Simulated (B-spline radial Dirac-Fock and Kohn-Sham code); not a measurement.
## Rf⁺: non-radiative channels of the N1 vacancy

System: rutherfordium as Rf⁺, [Rn] 5f14 6d1 7s2 (predicted ground configuration).

Level of theory: independent-particle radiative and Coulomb Auger rates from relativistic LDA hole-state orbitals, with Dirac-Fock energies; an atomic code on a B-spline grid. Kinetic energies are configuration averages from the vacuum level; the two-hole energies are estimated from single-hole states.

| transition | kinetic energy (eV) | width (meV) | share (%) |
| --- | --- | --- | --- |
| N1-N2O5 | 6.55 | 1790 | 11.6 |
| N1-N3O1 | 102.7 | 732 | 4.7 |
| N1-N2O6 | 165.5 | 1340 | 8.7 |
| N1-N2O7 | 168.6 | 1450 | 9.4 |
| N1-N3O2 | 195.8 | 943 | 6.1 |
| N1-N3O3 | 323.5 | 613 | 4.0 |
| N1-N4O1 | 439.5 | 351 | 2.3 |
| N1-N3O4 | 460.8 | 480 | 3.1 |
| N1-N3O5 | 480.1 | 591 | 3.8 |
| N1-N5O1 | 521.6 | 480 | 3.1 |
| N1-N6N7 | 803.7 | 337 | 2.2 |
| N1-N7N7 | 827.9 | 301 | 2.0 |
| N1-N6O1 | 966.3 | 421 | 2.7 |
| N1-N7O1 | 989.0 | 540 | 3.5 |
| N1-N6O3 | 1186.9 | 330 | 2.1 |
| N1-N7O3 | 1209.7 | 316 | 2.1 |

Coster-Kronig rates are the weakest part of this model and often come out 1.5 to 2.5 times too large. Channels within a few eV of threshold rest on estimated energies and may be closed in reality. The listed channels hold 71 % of the non-radiative rate. Summed by principal shells, of 15.4 eV in all: NNO 78.2 %, NNP 9.2 %, NNN 7.4 %, NOO 3.9 %, NOP 0.7 %, NNQ 0.5 %.

Values without a named source are computed, but for edge energies of neutral atoms, which are taken from tables.
